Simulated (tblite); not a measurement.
C₈H₅F₂N₃.
Geometry (GFN2-xTB, Å), atoms numbered from 1 in this order:
```xyz
18
C8H5F2N3 angstrom
F     -2.8524    2.3893    0.3437
C     -2.2013    1.2128    0.3113
C     -2.9264    0.0401    0.4406
C     -2.2490   -1.1677    0.4072
C     -0.8757   -1.2020    0.2476
C     -0.1750   -0.0080    0.1188
N      1.2088   -0.0303   -0.0446
N      1.9272    1.0636   -0.1692
C      3.1743    0.6537   -0.3029
C      3.1449   -0.7477   -0.2493
F      4.1606   -1.5871   -0.3404
N      1.9002   -1.1522   -0.0867
C     -0.8297    1.2172    0.1496
H     -3.9964    0.0840    0.5640
H     -2.7989   -2.0903    0.5072
H     -0.3352   -2.1337    0.2203
H      3.9949    1.3271   -0.4247
H     -0.2795    2.1378    0.0493
```

All values are computed: GFN2-xTB (tblite) harmonic vibrations without scaling, gas phase. The method is semi-empirical: single wavenumbers can be off by several per cent or more. One conformer, not necessarily the lowest.

Harmonic wavenumbers (cm⁻¹): 43.1, 89.1, 110.0, 224.6, 235.6, 274.6, 344.8, 353.2, 401.9, 424.0, 481.7, 510.4, 565.9, 642.5, 644.0, 657.7, 668.3, 697.0, 802.0, 816.7, 869.8, 876.2, 893.1, 926.2, 988.6, 998.5, 1045.8, 1072.3, 1106.4, 1122.7, 1165.8, 1196.8, 1241.5, 1307.4, 1331.6, 1349.2, 1385.3, 1445.0, 1456.2, 1475.2, 1549.2, 1590.6, 1592.8, 3102.6, 3118.6, 3125.3, 3131.6, 3212.3.

A = 2357, B = 423.4, C = 358.9 MHz; mass 181.045 u (most abundant isotopes); point group Cs, symmetry number 1.

Problem. Zero-point energy?

Solution. Half the sum of the wavenumbers: 26332 cm⁻¹ = 315.00 kJ/mol.

Problem. Give the ideal-gas entropy at 200 K and 1 bar in the rigid-rotor, harmonic-oscillator model (classical rotation).

Solution. Translation 165.39, rotation 125.45, vibration 69.34: S = 360.2 J/(mol K).

Problem. And Cp and H(200 K) − H(0)?

Solution. Cp = 118.32 J/(mol K), of which vibrations give 85.06 (their classical limit is 48 R = 399.1); H(200 K) − H(0) = 14.44 kJ/mol without the zero-point energy, 7.79 from vibrations.

Problem. Blend soft modes into free rotors: weight 1/[1 + (100 cm⁻¹/ν̃)⁴] for the oscillator and the rest for a rotor with moment μB/(μ + B), μ = h/(8π²ν), B = 10⁻⁴⁴ kg m². What vibrational entropy results?

Solution. 64.33 J/(mol K) in place of 69.34, which changes −T·S at 200 K by +1.00 kJ/mol.

Problem. Which modes carry the vibrational entropy at 200 K?

Solution. 43.1 cm⁻¹: 18.08; 89.1 cm⁻¹: 12.15; 110.0 cm⁻¹: 10.47; 224.6 cm⁻¹: 5.17; 235.6 cm⁻¹: 4.86; 274.6 cm⁻¹: 3.89 J/(mol K); the other 42 give 14.72 together.

Problem. How do the functions run with temperature in this model?

Solution. 
```json
{"T (K)": "50", "S (J/(mol K))": "255.9", "Cp (J/(mol K))": "50.6", "H − H(0) (kJ/mol)": "2.03", "G − H(0) (kJ/mol)": "-10.77", "ln q(vib)": "0.47"}
{"T (K)": "100", "S (J/(mol K))": "297.0", "Cp (J/(mol K))": "70.6", "H − H(0) (kJ/mol)": "5.05", "G − H(0) (kJ/mol)": "-24.65", "ln q(vib)": "1.44"}
{"T (K)": "298.15", "S (J/(mol K))": "416.7", "Cp (J/(mol K))": "168.0", "H − H(0) (kJ/mol)": "28.49", "G − H(0) (kJ/mol)": "-95.75", "ln q(vib)": "6.05"}
{"T (K)": "373.15", "S (J/(mol K))": "458.3", "Cp (J/(mol K))": "203.3", "H − H(0) (kJ/mol)": "42.44", "G − H(0) (kJ/mol)": "-128.57", "ln q(vib)": "7.96"}
{"T (K)": "500", "S (J/(mol K))": "525.0", "Cp (J/(mol K))": "252.5", "H − H(0) (kJ/mol)": "71.49", "G − H(0) (kJ/mol)": "-190.98", "ln q(vib)": "11.29"}
{"T (K)": "750", "S (J/(mol K))": "640.4", "Cp (J/(mol K))": "314.9", "H − H(0) (kJ/mol)": "143.20", "G − H(0) (kJ/mol)": "-337.10", "ln q(vib)": "17.79"}
{"T (K)": "1000", "S (J/(mol K))": "736.3", "Cp (J/(mol K))": "350.5", "H − H(0) (kJ/mol)": "226.75", "G − H(0) (kJ/mol)": "-509.55", "ln q(vib)": "23.87"}
```

q(vib) and H(0) count from the zero-point level.

Hindered rotation and anharmonicity are outside this model. Other conformers, if any are populated, would add a mixing term that is left out.

Time: 0.8 s. Hardware: Arm Neoverse V1, one thread, shared host with 32 logical CPUs at a one-minute load of 8.7. This covers the Hessian and the dipole derivatives.
